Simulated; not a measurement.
CH₅AlSn (`[CH2]1[AlH][SnH2]1`). Charge 0, multiplicity 1. Sn takes the def2 core potential.

Z-matrix (Å, degrees):
```
C
Sn 1 2.260
Al 1 1.925 2 74.4
H 1 1.092 2 114.8 3 117.0
H 1 1.092 2 113.3 3 -116.3
H 2 1.709 1 110.7 3 120.4
H 2 1.709 1 111.0 3 -119.4
H 3 1.585 1 145.2 2 178.6
```

**Question.** List the harmonic frequencies (cm⁻¹, unscaled) at PBE0-D4/def2-TZVP. (Estimate.)

**Answer.** Computed: 67, 250, 296, 325, 343, 463, 539, 562, 701, 713, 744, 803, 1336, 1904, 1915, 1916, 3080, 3151.

**Question.** Is this a minimum?

**Answer.** Yes, all 18 modes are real.

**Question.** Give the ideal-gas thermochemistry at 298.15 K and 1 bar (rigid rotor, harmonic oscillator; point group Cs, symmetry number 1).

**Answer.** Zero-point energy 114.3 kJ/mol; H(298) − E = 133.4 kJ/mol; entropy 334.0 J/(mol·K), of which translation 172.4, rotation 108.0, vibration 53.6; G(298) − E = 33.8 kJ/mol. Modes under 100 cm⁻¹ are hindered rotations or soft bends, so the harmonic entropy is rough.

Wall-clock times of runs on this molecule (8 atoms): PBE0-D4/def2-TZVP relaxation, 89 s; PBE0-D4/def2-TZVP vibrational analysis, 3.5 min. They ran on 2 threads of Intel Xeon Platinum 8259CL. The hosts were shared, so the times are rough. The program was a development build.
